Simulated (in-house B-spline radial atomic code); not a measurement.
Solving the quasi-particle equation for 5f of Lr IV (Lr3+)

Configuration [Rn] 5f14, start r2SCAN; correlation leaves out the 12 deepest shells, empty levels kept to 3200 hartree. Computed with a B-spline radial code for spherical atoms: all electrons, scalar-relativistic (spin-free one-electron X2C), finite nucleus, each spin shell either full or empty, empty states to l = 9 with an (l + 1/2)⁻⁴ tail; G0W0 by contour deformation at full frequency.

At the mean-field level ε = -37.47 eV the matrix elements are Σx = -59.674 eV, v_xc = -50.055 eV and Σc(ε) = 0.953 eV, and the slope of the correlation self-energy is dΣc/dω = -0.0738. The quasi-particle energy solves E = ε + Σx − v_xc + Σc(E).

**Question.** What does the linearised equation give?

**Answer.** Z = 1/(1 − dΣc/dω) = 1/1.0738 = 0.9313. The first-order shift is Σx − v_xc + Σc(ε) = -59.674 − (-50.055) + (0.953) = -8.666 eV, so E ≈ ε + Z × shift = -37.47 + 0.9313 × (-8.666) = -45.541 eV.

**Question.** How does that compare with the full solution and with static screening?

**Answer.** Solving the equation at full frequency dependence gives E = -45.480 eV, where Σc = 1.610 eV and the weight is 0.916; the linearised value is off by 61 meV. Leaving Z out would give -46.136 eV. Static COHSEX puts -3.681 eV in place of Σc and gives -50.770 eV, 5.29 eV deeper.

Time and hardware: the calculation behind this needed 1.7 s of wall time on one thread of Arm Neoverse V1. The host was shared with other jobs, which can slow a run.
